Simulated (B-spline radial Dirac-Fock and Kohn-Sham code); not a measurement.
Cross section and asymmetry of the 5s subshell of Rn⁶⁺

System: radon as Rn⁶⁺, configuration [Xe] 4f14 5d10 6s2. The computed 5s threshold is 295.2 eV; without correlation, outer thresholds are uncertain by 1 to 2 eV.

Model: independent-particle photoionisation in a Dirac-Hartree-Slater potential with a Latter tail, all multipoles, thresholds from Dirac-Fock ΔSCF. Program: a radial B-spline solver. Interchannel coupling and autoionising resonances are not included, so magnitudes near threshold are approximate.

```
kinetic energy (eV)  σ (Mb)     β
                1.5  0.0554  0.99
                1.9  0.0553  1.00
                2.3  0.0553  1.00
                2.9  0.0552  1.00
                3.7  0.0551  1.01
                4.6  0.0550  1.01
                5.7  0.0549  1.02
                7.2  0.0547  1.02
                9.0  0.0545  1.03
               11.2  0.0543  1.04
               14.0  0.0542  1.06
               17.5  0.0540  1.08
               21.9  0.0536  1.10
               27.4  0.0530  1.12
               34.2  0.0524  1.15
               42.8  0.0515  1.18
               53.5  0.0505  1.22
               66.9  0.0493  1.26
               83.7  0.0476  1.30
              104.7  0.0456  1.35
              130.9  0.0431  1.40
              163.6  0.0401  1.45
              204.6  0.0367  1.50
              255.8  0.0331  1.55
              319.9  0.0294  1.59
              400.0  0.0254  1.64
```

The cross section shows no minimum in this range. It is largest at the lowest energy, 0.0554 Mb. β ranges from 0.99 (at 1.5 eV) to 1.64.
